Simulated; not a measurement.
The numbers below are computed, except where a source is named.
Successive ionisation energies (eV) of one element, from differences of total energies of ions in their ground configurations, starting at charge 44: 2220.3, 2298.3, 2377.2, 2476.3, 2558.1, 2640.9, 2724.5, 2809.0, 2894.4, 2980.5, 3440.8, 3520.8, 3601.1, 3681.7, 3762.4, 3864.2, 3947.4, 4030.9, 4114.7, 4198.6, 4712.7, 4794.8. Code: a radial shooting solver on a logarithmic mesh with Libxc functionals. Model: scalar-relativistic Kohn-Sham, PBEsol, spin-polarised, spherical densities, finite nucleus; open shells are filled with parallel spins first (spin-orbit coupling, left out, can overturn this in heavy ions); Fermi nuclear charge, rms radius 5.89 fm (estimated from 0.836 A^(1/3) + 0.57 fm). Which element is it?

Answer. Fermium (Z = 100). The first species listed is Fm44+ in [Kr] 4d10 4f10, the last Fm65+ in [Ar] 3d10 4s2 4p5.

Timing: 23 timed runs behind this took 0.17 to 0.22 s of wall time each (median 0.21 s), on one thread (processor not recorded).
